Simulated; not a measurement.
The same path of F2H5W (8 atoms, charge 0, multiplicity 2) was run twice with different band settings. Lost on the way: W1–H2, H2–H5. Made: H2–F8.

Theory: UKS B3LYP-D4/def2-SVP.

Relaxed end points:

```xyz
8
Properties=species:S:1:pos:R:3
W 0.536 0.069 0.557
H -1.453 -0.526 0.738
F 2.381 0.244 0.339
H 0.019 1.422 -0.311
H -1.537 0.255 0.658
H 0.333 -1.506 -0.019
H -0.275 -0.166 -0.920
F 0.126 0.209 2.398
```

```xyz
8
Properties=species:S:1:pos:R:3
W 0.329 0.175 0.011
H -0.975 -0.604 2.358
F 1.889 0.513 0.957
H -0.172 1.409 -1.029
H -1.230 0.647 0.544
H -0.271 -1.412 -0.172
H 0.604 -0.183 -1.619
F -0.043 -0.546 2.390
```

Common settings: spring 5.0 eV/Å²; optimiser quadratic models (default); start path through a guess of the saddle point; force threshold 0.05 eV/Å; end points relaxed.

| run | movable images | climbing image | iteration limit |
| --- | --- | --- | --- |
| 1 | 7 | yes | 56 |
| 2 | 8 | no | 59 |

Q: What does each run give, and how far can it be trusted?

A: Run 1: converged after 30 iterations, highest image 1.508 eV above the first end. The profile has 3 maxima (images 1, 4, 6) with wells between them (images 2, 5): this band takes more than one step, which may be the mechanism or a detour left from its start path. A vibrational analysis at the climbing image gives one clearly imaginary mode, 863i cm⁻¹: a first-order saddle point.
Run 2: converged after 35 iterations, highest image 1.182 eV above the first end. The profile has 2 maxima (images 1, 4) with wells between them (image 2): this band takes more than one step, which may be the mechanism or a detour left from its start path. No image climbed, so the highest image needn't sit at the top of the path.

Wall time of the runs: B3LYP-D4/def2-SVP relaxation (2 runs, 8 atoms), 17 to 85 s each; B3LYP-D4/def2-SVP vibrational analysis, 1.8 min; B3LYP-D4/def2-SVP path search (2 runs, 8 atoms), 13 to 17 min each. They ran on 2 threads of Arm Neoverse V1. Launch command: `dft run input.yaml --threads 2 --pin off --max-ram 3072MiB --backend cpu --events-out ev --progress --plain --runs-dir out`. The times give a sense of scale, and aren't a controlled comparison. The hosts were shared, and the program was a development build.
